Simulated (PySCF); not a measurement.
**Vertical excitation energies**

Compound: C₅H₈B₂F₂.
SMILES with atom numbers: `[BH2:1][C@:2]12[CH2:3][C@:4]([B:5]([F:6])[F:7])([CH2:8]1)[CH2:9]2` (hydrogens: H10, H11 on B1; H12, H13 on C3; H14, H15 on C8; H16, H17 on C9)

Theory: TDDFT B3LYP/def2-SVPD, vertical, gas phase, core orbitals frozen in the response (PySCF). Isolated species at its GFN2-xTB geometry (one conformer only). Torsions of this conformer, `[BH2:1][C@:2]12[CH2:3][C@:4]([B:5]([F:6])[F:7])([CH2:8]1)[CH2:9]2`: C3–C4–B5–F6 180°.

Q: What does the calculation give for the low-lying excited states?

A: 

```csv
state,E (eV),λ (nm),f,|μ| (D),symmetry,"main configurations (H = HOMO, L = LUMO)"
S1,4.59,270.1,0.0001,0.07,–,H→L (98%)
S2,5.30,233.9,0.0004,0.14,–,H-1→L (96%)
S3,6.03,205.6,0.0077,0.58,A′,H-2→L (100%)
S4,6.12,202.5,0.0000,0.03,–,H-3→L (96%)
S5,6.58,188.5,0.0070,0.53,A″,H→L+1 (98%)
S6,6.97,177.9,0.0036,0.37,A′,H-5→L (96%)
S7,7.03,176.4,0.203,2.76,A′,H-4→L (94%)
S8,7.06,175.6,0.0005,0.13,–,H-6→L (92%)
```

Triplets, Tamm–Dancoff:

| state | E (eV) | λ (nm) | main configurations (H = HOMO, L = LUMO) |
| --- | --- | --- | --- |
| T1 | 4.19 | 295.6 | H→L (97%) |
| T2 | 4.87 | 254.8 | H-1→L (85%) |
| T3 | 5.75 | 215.8 | H-2→L (93%) |

The lowest singlet comes at 270 nm (443 kJ/mol) in the ultraviolet; it is dark (f under 0.0005); its leading configuration is HOMO→LUMO (98%). The strongest level in the table is S7 at 7.03 eV (176 nm, f = 0.203). Löwdin shares by element: HOMO carbon 40% or more, boron 26% (atoms not listed hold the other 34%); LUMO boron 50% or more, hydrogen 20% or more, carbon 12% or more (atoms not listed hold the other 19%). Of the 8 states listed, 1 reaches f = 0.01 and 4 stay under 0.0005. The listed states span 2.47 eV, and the widest gap between neighbours is 0.73 eV (S2 to S3). Weighted by f, the mean energy of these states is 6.98 eV. Symmetry labels in Cs follow from the direction of the transition dipole and are given only for states with f of 0.002 or more. Only the lowest 8 singlets were computed, as vertical energies without vibronic structure.

Hardware: one thread, Intel Xeon at 2.50 GHz (x86_64) (shared host). Cost: 3.3 min wall, 2.6 min CPU, 0.98 GiB resident at most.
